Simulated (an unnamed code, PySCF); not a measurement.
FOS, doublet, geometry from GFN2-xTB. Base run: CASSCF(3,4)/cc-pVDZ in PySCF.

Here is a job for PySCF.
```python
from pyscf import gto, scf, mcscf
import numpy

mol = gto.Mole()
mol.atom = '''
    O    -1.205416   -0.487227    0.020927
    S    -0.130737    0.467574    0.000336
    F     1.303903   -0.398151   -0.019199
'''
mol.basis = 'cc-pvdz'
mol.charge = 0
mol.spin = 1
mol.verbose = 4
mol.build()

mf = scf.ROHF(mol)
mf.kernel()
mc = mcscf.CASSCF(mf, 4, 3)
mc.fix_spin_(ss=0.75)
mc.kernel()
occ = numpy.linalg.eigvalsh(mc.fcisolver.make_rdm1(mc.ci, mc.ncas, mc.nelecas))[::-1]
ss = mc.fcisolver.spin_square(mc.ci, mc.ncas, mc.nelecas)[0]
print('natural occupations', occ.round(4), ' <S^2>', round(ss, 4))
```

Programs used: unnamed code, PySCF; a row that names a program was run with it.

Each row names what was changed in the base input (with any setting that the change needs).

```csv
change,ΔE vs base (kcal/mol),natural occupations,<S^2> of the state,outcome
base,0.000,1.97 1.00 0.03 0.00,0.75,converged
"active space = 3 electrons, 5 orbitals",-0.72,1.97 1.00 0.03 0.00 0.00,0.75,converged
orbitals = fixed (CASCI),___,1.99 1.00 0.01 0.00,0.75,converged
orbitals = fixed (CASCI); correction = SC-NEVPT2,___,1.99 1.00 0.01 0.00,0.75,converged
fix_spin_ = off,0.000,1.97 1.00 0.03 0.00,0.75,converged
conv_tol = 1e-5,0.000,1.97 1.00 0.03 0.00,0.75,converged
code = unnamed,0.006,-,-,converged
"active space = 9 electrons, 8 orbitals",-,-,-,not converged
"active space = 7 electrons, 7 orbitals",___,___,0.75,converged
"active space = 5 electrons, 4 orbitals",-3.93,1.98 1.97 1.02 0.03,0.75,converged
solver = newton,0.000,1.97 1.00 0.03 0.00,0.75,converged
```

Some entries are withheld; supply them.


- orbitals = fixed (CASCI), ΔE vs base (kcal/mol): 14.09
- orbitals = fixed (CASCI); correction = SC-NEVPT2, ΔE vs base (kcal/mol): -312.7
- active space = 7 electrons, 7 orbitals, ΔE vs base (kcal/mol): -51.87
- active space = 7 electrons, 7 orbitals, natural occupations: 1.97 1.97 1.97 1.01 0.03 0.03 0.02

Active orbitals are taken around the Fermi level unless the row says otherwise; CASSCF can end in different local minima, and two programs can end on different orbitals. State-averaged rows give the lowest state.

Open shells are given as the SCF converged; they aren't shown to be the lowest states, and a large step between rows can be another state.
